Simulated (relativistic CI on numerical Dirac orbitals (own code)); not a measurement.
Radial parameters of Np33+

Computed by Dirac-Coulomb-Breit CI, KLI orbitals optimised for each configuration, a model potential for QED, unscaled Slater integrals (own radial code, finite nucleus).

Slater integrals F^k, G^k are unscaled and averaged over j, outside the closed core [Kr]; ζ comes from projecting the Hamiltonian with its Breit term on Σ l·s of the shell.

- 4d10 4f13 5s: ζ(4f) = 28066, G^3(4f,5s) = 45879 cm⁻¹; <r>(4f) = 0.3293, <r^2>(4f) = 0.125, <r>(5s) = 0.5901, <r^2>(5s) = 0.3881 (bohr units).
- 4d10 4f12 5s2: F^2(4f,4f) = 318890, F^4(4f,4f) = 207330, F^6(4f,4f) = 151440, ζ(4f) = 28557 cm⁻¹; <r>(4f) = 0.327, <r^2>(4f) = 0.1231 (bohr units).
- 4d10 4f13 5p: ζ(4f) = 28133, F^2(4f,5p) = 128020, G^2(4f,5p) = 39066, G^4(4f,5p) = 36894, ζ(5p) = 436420 cm⁻¹; <r>(4f) = 0.3291, <r^2>(4f) = 0.1248, <r>(5p) = 0.6334, <r^2>(5p) = 0.4491 (bohr units).

Averages of the first 10 configurations, taken without configuration mixing, which lowers the lowest level and can move excited configurations by several eV; other configurations of the list can lie among them:

| Configuration | Parity | States | Average energy above the lowest level (eV) |
| --- | --- | --- | --- |
| 4d10 4f14 | even | 1 | 0.2 |
| 4d10 4f13 5s | odd | 28 | 174.8 |
| 4d10 4f12 5s2 | even | 91 | 362.0 |
| 4d10 4f13 5p | even | 84 | 300.0 |
| 4d10 4f12 5s 5p | odd | 1092 | 483.6 |
| 4d10 4f12 5p2 | even | 1365 | 612.7 |
| 4d10 4f13 5d | odd | 140 | 447.0 |
| 4d10 4f12 5s 5d | even | 1820 | 633.8 |
| 4d9 4f13 5s2 | odd | 140 | 740.2 |
| 4d9 4f14 5s | even | 20 | 555.5 |

The run behind this took 1.3 s on one thread (processor not recorded).
